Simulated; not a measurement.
**Nudged elastic band run: FGeH$_{4}$O$_{3}$**

input.yaml

```yaml
crystal:
  periodic: [false, false, false]
  atoms:
    - { symbol: Ge, position_ang: [-0.099545, -0.153002, -0.214409] }
    - { symbol: F, position_ang: [0.232655, -0.017363, 1.480947] }
    - { symbol: O, position_ang: [1.406036, -0.616879, -0.966748] }
    - { symbol: H, position_ang: [2.172306, -0.222881, -0.534655] }
    - { symbol: O, position_ang: [-0.676514, 1.383004, -0.800591] }
    - { symbol: H, position_ang: [-1.632891, 1.475452, -0.714849] }
    - { symbol: O, position_ang: [-1.340376, -1.35155, -0.479388] }
    - { symbol: H, position_ang: [-1.055584, -2.248483, -0.269668] }
    - { symbol: H, position_ang: [-0.098687, 0.103201, 4.476259] }
magnetization:
  spin_polarized: true
  initial_magnetization: 1
basis:
  gaussian: { orbitals: def2-SVP }
hamiltonian:
  xc: pbe0
neb:
  order_check: false
  images: 7
  f_tol: 0.05
  max_iterations: 60
  final_atoms:
    - { symbol: Ge, position_ang: [-0.46358958, 0.75010361, -0.02414258] }
    - { symbol: F, position_ang: [1.26365942, -1.25710969, 1.90228294] }
    - { symbol: O, position_ang: [1.29241212, 0.59102782, -0.0986508] }
    - { symbol: H, position_ang: [1.58532327, -0.01872671, 0.61101259] }
    - { symbol: O, position_ang: [-1.2558676, 0.30118252, -1.55553679] }
    - { symbol: H, position_ang: [-1.1098837, 0.93953662, -2.26485913] }
    - { symbol: O, position_ang: [-1.00010766, -0.61893466, 1.04302609] }
    - { symbol: H, position_ang: [-1.73770879, -1.12014136, 0.66976393] }
    - { symbol: H, position_ang: [0.33316253, -1.21543915, 1.69400175] }
  initial_path:
    images:
      - { positions_ang: [[-0.099545, -0.153002, -0.214409], [0.232655, -0.017363, 1.480947], [1.406036, -0.616879, -0.966748], [2.172306, -0.222881, -0.534655], [-0.676514, 1.383004, -0.800591], [-1.632891, 1.475452, -0.714849], [-1.340376, -1.35155, -0.479388], [-1.055584, -2.248483, -0.269668], [-0.098687, 0.103201, 4.476259]] }
      - { positions_ang: [[-0.07441397, -0.11401941, -0.16005039], [0.1755436, -0.02075328, 1.59389171], [1.47178824, -0.46240591, -0.87238399], [2.12378501, -0.40495833, -0.58179926], [-0.71314467, 1.40310943, -0.74030959], [-1.6703888, 1.41751393, -0.73217369], [-1.2163646, -1.36982551, -0.51206472], [-1.1169524, -2.16148189, -0.16354044], [-0.07245241, 0.06431998, 4.14532836]] }
      - { positions_ang: [[-0.04928294, -0.07503683, -0.10569177], [0.11843221, -0.02414356, 1.70683642], [1.53754047, -0.30793282, -0.77801999], [2.07526402, -0.58703566, -0.62894351], [-0.74977534, 1.42321486, -0.68002819], [-1.70788659, 1.35957586, -0.74949838], [-1.09235321, -1.38810103, -0.54474143], [-1.17832081, -2.07448078, -0.05741287], [-0.04621782, 0.02543896, 3.81439772]] }
      - { positions_ang: [[-0.0241519, -0.03605424, -0.05133316], [0.06132081, -0.02753384, 1.81978113], [1.60329271, -0.15345973, -0.68365598], [2.02674303, -0.76911299, -0.67608777], [-0.78640601, 1.44332028, -0.61974678], [-1.74538439, 1.30163779, -0.76682307], [-0.96834181, -1.40637654, -0.57741815], [-1.23968921, -1.98747967, 0.04871469], [-0.01998323, -0.01344206, 3.48346708]] }
      - { positions_ang: [[0.00097913, 0.00292834, 0.00302545], [0.00420942, -0.03092411, 1.93272584], [1.66904495, 0.00101336, -0.58929197], [1.97822204, -0.95119032, -0.72323202], [-0.82303668, 1.46342571, -0.55946537], [-1.78288218, 1.24369972, -0.78414776], [-0.84433041, -1.42465205, -0.61009487], [-1.30105762, -1.90047857, 0.15484226], [0.00625136, -0.05232308, 3.15253644]] }
      - { positions_ang: [[-0.11516305, 0.18972216, -0.00376656], [0.31907192, -0.33747051, 1.92511511], [1.57488674, 0.14851697, -0.46663168], [1.87999735, -0.71807442, -0.38967087], [-0.93124441, 1.17286491, -0.80848323], [-1.61463256, 1.16765894, -1.1543256], [-0.88327473, -1.2232227, -0.19681463], [-1.41022041, -1.70539426, 0.28357268], [0.08797915, -0.3431021, 2.78790277]] }
      - { positions_ang: [[-0.23130522, 0.37651597, -0.01055857], [0.63393442, -0.6440169, 1.91750439], [1.48072853, 0.29602059, -0.34397139], [1.78177265, -0.48495852, -0.05610971], [-1.03945214, 0.88230412, -1.05750108], [-1.44638294, 1.09161817, -1.52450344], [-0.92221904, -1.02179336, 0.21646561], [-1.5193832, -1.51030996, 0.41230309], [0.16970695, -0.63388111, 2.42326909]] }
      - { positions_ang: [[-0.3474474, 0.56330979, -0.01735057], [0.94879692, -0.95056329, 1.90989367], [1.38657032, 0.44352421, -0.2213111], [1.68354796, -0.25184262, 0.27745144], [-1.14765987, 0.59174332, -1.30651894], [-1.27813332, 1.01557739, -1.89468129], [-0.96116335, -0.82036401, 0.62974585], [-1.628546, -1.31522566, 0.54103351], [0.25143474, -0.92466013, 2.05863542]] }
      - { positions_ang: [[-0.46358958, 0.75010361, -0.02414258], [1.26365942, -1.25710969, 1.90228294], [1.29241212, 0.59102782, -0.0986508], [1.58532327, -0.01872671, 0.61101259], [-1.2558676, 0.30118252, -1.55553679], [-1.1098837, 0.93953662, -2.26485913], [-1.00010766, -0.61893466, 1.04302609], [-1.73770879, -1.12014136, 0.66976393], [0.33316253, -1.21543915, 1.69400175]] }
```

Run as:

```bash
$ dft run input.yaml --threads 4 --pin off --max-ram 5120MiB --backend cpu --events-out ev --progress --plain --runs-dir out
```

Output, in part (warnings, iteration lines):

```
NEB end point (image 0): max|allowed force component| = 2.843e-2 eV/Å (the criterion of neb.relax_end_points is 1.000e-2)
NEB end point (image 8): max|allowed force component| = 4.125e-2 eV/Å (the criterion of neb.relax_end_points is 1.000e-2)
NEB iter   1: max|band force component| = 6.097e1 eV/Å  barrier→ = 14.7819 eV  barrier← = 15.6440 eV  Δτ_max = 0.1994 Å  (268 SCF iters)
NEB iter   2: max|band force component| = 1.606e1 eV/Å  barrier→ = 4.9066 eV  barrier← = 5.7687 eV  Δτ_max = 0.2000 Å  (250 SCF iters)
NEB iter   3: max|band force component| = 3.832e0 eV/Å  barrier→ = 1.4182 eV  barrier← = 2.2803 eV  Δτ_max = 0.2000 Å  (233 SCF iters)
NEB iter   4: max|band force component| = 3.900e0 eV/Å  barrier→ = 1.3292 eV  barrier← = 2.1913 eV  Δτ_max = 0.2000 Å  (238 SCF iters)
NEB iter   5: max|band force component| = 1.507e0 eV/Å  barrier→ = 0.3392 eV  barrier← = 1.2013 eV  Δτ_max = 0.2000 Å  (231 SCF iters)
NEB iter   6: max|band force component| = 4.188e0 eV/Å  barrier→ = 0.4934 eV  barrier← = 1.3555 eV  Δτ_max = 0.1011 Å  (229 SCF iters)
NEB iter   7: max|band force component| = 8.615e-1 eV/Å  barrier→ = 0.5473 eV  barrier← = 1.4094 eV  Δτ_max = 0.2000 Å  (229 SCF iters)
NEB iter   8: max|band force component| = 7.310e-1 eV/Å  barrier→ = 0.5544 eV  barrier← = 1.4165 eV  Δτ_max = 0.2000 Å  (229 SCF iters)
NEB iter   9: max|band force component| = 1.473e0 eV/Å  barrier→ = 0.3716 eV  barrier← = 1.2337 eV  Δτ_max = 0.1010 Å  (236 SCF iters)
NEB iter  10: max|band force component| = 1.009e0 eV/Å  barrier→ = 0.2768 eV  barrier← = 1.1389 eV  Δτ_max = 0.0999 Å  (227 SCF iters)
NEB iter  11: max|band force component| = 5.010e-1 eV/Å  barrier→ = 0.2056 eV  barrier← = 1.0677 eV  Δτ_max = 0.2000 Å  (231 SCF iters)
NEB iter  12: max|band force component| = 5.033e-1 eV/Å  barrier→ = 0.1928 eV  barrier← = 1.0549 eV  Δτ_max = 0.0997 Å  (239 SCF iters)
NEB iter  13: max|band force component| = 4.993e-1 eV/Å  barrier→ = 0.1842 eV  barrier← = 1.0463 eV  CI = image 3  Δτ_max = 0.1002 Å  (227 SCF iters)
NEB iter  14: max|band force component| = 7.966e-1 eV/Å  barrier→ = 0.1804 eV  barrier← = 1.0424 eV  CI = image 3  Δτ_max = 0.0503 Å  (227 SCF iters)
NEB iter  15: max|band force component| = 4.552e-1 eV/Å  barrier→ = 0.1638 eV  barrier← = 1.0259 eV  CI = image 3  Δτ_max = 0.0998 Å  (221 SCF iters)
NEB iter  16: max|band force component| = 4.279e-1 eV/Å  barrier→ = 0.1392 eV  barrier← = 1.0013 eV  CI = image 3  Δτ_max = 0.2000 Å  (228 SCF iters)
NEB iter  17: max|band force component| = 2.761e-1 eV/Å  barrier→ = 0.1009 eV  barrier← = 0.9630 eV  CI = image 3  Δτ_max = 0.2000 Å  (232 SCF iters)
NEB iter  18: max|band force component| = 4.370e-1 eV/Å  barrier→ = 0.0818 eV  barrier← = 0.9439 eV  CI = image 3  Δτ_max = 0.0999 Å  (232 SCF iters)
NEB iter  19: max|band force component| = 1.138e0 eV/Å  barrier→ = 0.0775 eV  barrier← = 0.9396 eV  CI = image 3  Δτ_max = 0.0501 Å  (225 SCF iters)
NEB iter  20: max|band force component| = 5.446e-1 eV/Å  barrier→ = 0.0772 eV  barrier← = 0.9393 eV  CI = image 3  Δτ_max = 0.1005 Å  (226 SCF iters)
NEB iter  21: max|band force component| = 4.517e-1 eV/Å  barrier→ = 0.0697 eV  barrier← = 0.9318 eV  CI = image 3  Δτ_max = 0.0998 Å  (227 SCF iters)
NEB iter  22: max|band force component| = 5.073e-1 eV/Å  barrier→ = 0.0700 eV  barrier← = 0.9321 eV  CI = image 3  Δτ_max = 0.2000 Å  (228 SCF iters)
NEB iter  23: max|band force component| = 4.254e-1 eV/Å  barrier→ = 0.0718 eV  barrier← = 0.9339 eV  CI = image 3  Δτ_max = 0.2000 Å  (231 SCF iters)
NEB iter  24: max|band force component| = 3.300e-1 eV/Å  barrier→ = 0.0722 eV  barrier← = 0.9343 eV  CI = image 3  Δτ_max = 0.2000 Å  (230 SCF iters)
NEB iter  25: max|band force component| = 7.274e-1 eV/Å  barrier→ = 0.0718 eV  barrier← = 0.9339 eV  CI = image 3  Δτ_max = 0.1001 Å  (232 SCF iters)
NEB iter  26: max|band force component| = 7.020e-1 eV/Å  barrier→ = 0.0656 eV  barrier← = 0.9277 eV  CI = image 3  Δτ_max = 0.1012 Å  (226 SCF iters)
NEB iter  27: max|band force component| = 2.659e-1 eV/Å  barrier→ = 0.0703 eV  barrier← = 0.9324 eV  CI = image 3  Δτ_max = 0.2000 Å  (220 SCF iters)
NEB iter  28: max|band force component| = 3.882e-1 eV/Å  barrier→ = 0.0817 eV  barrier← = 0.9438 eV  CI = image 3  Δτ_max = 0.1017 Å  (227 SCF iters)
NEB iter  29: max|band force component| = 3.532e-1 eV/Å  barrier→ = 0.0927 eV  barrier← = 0.9548 eV  CI = image 3  Δτ_max = 0.1002 Å  (222 SCF iters)
NEB iter  30: max|band force component| = 3.973e-1 eV/Å  barrier→ = 0.1041 eV  barrier← = 0.9662 eV  CI = image 3  Δτ_max = 0.2000 Å  (225 SCF iters)
NEB iter  31: max|band force component| = 5.273e-1 eV/Å  barrier→ = 0.1277 eV  barrier← = 0.9898 eV  CI = image 3  Δτ_max = 0.2000 Å  (226 SCF iters)
NEB iter  32: max|band force component| = 6.572e-1 eV/Å  barrier→ = 0.1581 eV  barrier← = 1.0202 eV  CI = image 3  Δτ_max = 0.2000 Å  (225 SCF iters)
NEB iter  33: max|band force component| = 7.845e-1 eV/Å  barrier→ = 0.2076 eV  barrier← = 1.0696 eV  CI = image 3  Δτ_max = 0.2000 Å  (221 SCF iters)
NEB iter  34: max|band force component| = 8.616e-1 eV/Å  barrier→ = 0.2211 eV  barrier← = 1.0832 eV  CI = image 3  Δτ_max = 0.2000 Å  (229 SCF iters)
NEB iter  35: max|band force component| = 9.061e-1 eV/Å  barrier→ = 0.2298 eV  barrier← = 1.0919 eV  CI = image 3  Δτ_max = 0.2000 Å  (223 SCF iters)
NEB iter  36: max|band force component| = 9.067e-1 eV/Å  barrier→ = 0.2796 eV  barrier← = 1.1417 eV  CI = image 3  Δτ_max = 0.2000 Å  (220 SCF iters)
NEB iter  37: max|band force component| = 8.397e-1 eV/Å  barrier→ = 0.2885 eV  barrier← = 1.1506 eV  CI = image 3  Δτ_max = 0.2000 Å  (221 SCF iters)
NEB iter  38: max|band force component| = 1.003e0 eV/Å  barrier→ = 0.3973 eV  barrier← = 1.2594 eV  CI = image 3  Δτ_max = 0.2000 Å  (226 SCF iters)
NEB iter  39: max|band force component| = 1.178e0 eV/Å  barrier→ = 0.5367 eV  barrier← = 1.3988 eV  CI = image 3  Δτ_max = 0.1940 Å  (228 SCF iters)
NEB iter  40: max|band force component| = 2.619e0 eV/Å  barrier→ = 0.7331 eV  barrier← = 1.5952 eV  CI = image 3  Δτ_max = 0.1009 Å  (233 SCF iters)
NEB iter  41: max|band force component| = 2.601e0 eV/Å  barrier→ = 0.7098 eV  barrier← = 1.5719 eV  CI = image 3  Δτ_max = 0.1995 Å  (220 SCF iters)
NEB iter  42: max|band force component| = 2.525e0 eV/Å  barrier→ = 0.7188 eV  barrier← = 1.5809 eV  CI = image 3  Δτ_max = 0.2000 Å  (226 SCF iters)
NEB iter  43: max|band force component| = 2.505e0 eV/Å  barrier→ = 0.7278 eV  barrier← = 1.5899 eV  CI = image 3  Δτ_max = 0.1990 Å  (233 SCF iters)
NEB iter  44: max|band force component| = 2.493e0 eV/Å  barrier→ = 0.7228 eV  barrier← = 1.5849 eV  CI = image 3  Δτ_max = 0.1991 Å  (221 SCF iters)
NEB iter  45: max|band force component| = 1.989e0 eV/Å  barrier→ = 0.6171 eV  barrier← = 1.4792 eV  CI = image 3  Δτ_max = 0.1001 Å  (230 SCF iters)
NEB iter  46: max|band force component| = 2.014e0 eV/Å  barrier→ = 0.6043 eV  barrier← = 1.4664 eV  CI = image 3  Δτ_max = 0.2000 Å  (217 SCF iters)
NEB iter  47: max|band force component| = 2.097e0 eV/Å  barrier→ = 0.5794 eV  barrier← = 1.4415 eV  CI = image 3  Δτ_max = 0.2000 Å  (227 SCF iters)
NEB iter  48: max|band force component| = 2.208e0 eV/Å  barrier→ = 0.5658 eV  barrier← = 1.4279 eV  CI = image 3  Δτ_max = 0.2000 Å  (226 SCF iters)
NEB iter  49: max|band force component| = 2.241e0 eV/Å  barrier→ = 0.5551 eV  barrier← = 1.4172 eV  CI = image 3  Δτ_max = 0.2000 Å  (222 SCF iters)
NEB iter  50: max|band force component| = 2.215e0 eV/Å  barrier→ = 0.5231 eV  barrier← = 1.3852 eV  CI = image 3  Δτ_max = 0.2000 Å  (226 SCF iters)
NEB iter  51: max|band force component| = 2.096e0 eV/Å  barrier→ = 0.4827 eV  barrier← = 1.3448 eV  CI = image 3  Δτ_max = 0.2000 Å  (223 SCF iters)
NEB iter  52: max|band force component| = 2.127e0 eV/Å  barrier→ = 0.5199 eV  barrier← = 1.3820 eV  CI = image 3  Δτ_max = 0.2000 Å  (234 SCF iters)
NEB iter  53: max|band force component| = 1.954e0 eV/Å  barrier→ = 0.4732 eV  barrier← = 1.3353 eV  CI = image 3  Δτ_max = 0.2000 Å  (229 SCF iters)
NEB iter  54: max|band force component| = 7.285e-1 eV/Å  barrier→ = 0.2571 eV  barrier← = 1.1192 eV  CI = image 2  Δτ_max = 0.2000 Å  (227 SCF iters)
NEB iter  55: max|band force component| = 7.614e-1 eV/Å  barrier→ = 0.2068 eV  barrier← = 1.0689 eV  CI = image 2  Δτ_max = 0.1009 Å  (228 SCF iters)
NEB iter  56: max|band force component| = 7.442e-1 eV/Å  barrier→ = 0.1958 eV  barrier← = 1.0579 eV  CI = image 2  Δτ_max = 0.2000 Å  (220 SCF iters)
NEB iter  57: max|band force component| = 8.928e-1 eV/Å  barrier→ = 0.2667 eV  barrier← = 1.1288 eV  CI = image 3  Δτ_max = 0.2000 Å  (222 SCF iters)
NEB iter  58: max|band force component| = 7.136e-1 eV/Å  barrier→ = 0.1325 eV  barrier← = 0.9946 eV  CI = image 3  Δτ_max = 0.2000 Å  (225 SCF iters)
NEB iter  59: max|band force component| = 1.498e0 eV/Å  barrier→ = 0.0824 eV  barrier← = 0.9445 eV  CI = image 2  Δτ_max = 0.1012 Å  (236 SCF iters)
NEB iter  60: max|band force component| = 1.544e0 eV/Å  barrier→ = 0.0784 eV  barrier← = 0.9405 eV  CI = image 2  Δτ_max = 0.2000 Å  (224 SCF iters)
Error: NEB band did not converge after 60 iterations: max|band force component| = 1.54e0 eV/Å (threshold 5.0e-2); raise `neb.max_iterations` in a new run, which can start from the last band evaluated (`neb.initial_path`, with `crystal.atoms` and `neb.final_atoms` set to its first and last images), …
```

The run ended unconverged. The band didn't meet its force threshold, so its energies are provisional: the largest band force was still 1.54 eV/Å, and over the last iterations the top moved between 0.08 and 0.13 eV. Neighbouring images lie up to 2.7 Å apart, so the band is torn or far too coarse.

Final band (atoms are numbered from 1 in the order of the input):

```tsv
image	path coordinate (Å)	energy (eV)	Ge1–F2 (Å)	F2–H9 (Å)
0	0.00	0.000	1.73	3.02
1	2.37	0.034	1.73	3.01
2	4.73	0.078	1.72	2.93
3	7.14	0.071	1.72	3.15
4	9.80	-0.686	2.72	0.95
5	12.45	-0.173	3.23	0.91
6	14.53	-0.414	2.81	0.93
7	16.59	-0.691	2.80	0.95
8	18.66	-0.862	3.27	0.95
```

The run took 15 min on 4 threads of Arm Neoverse V2, on a shared host, peak memory 0.39 GiB.
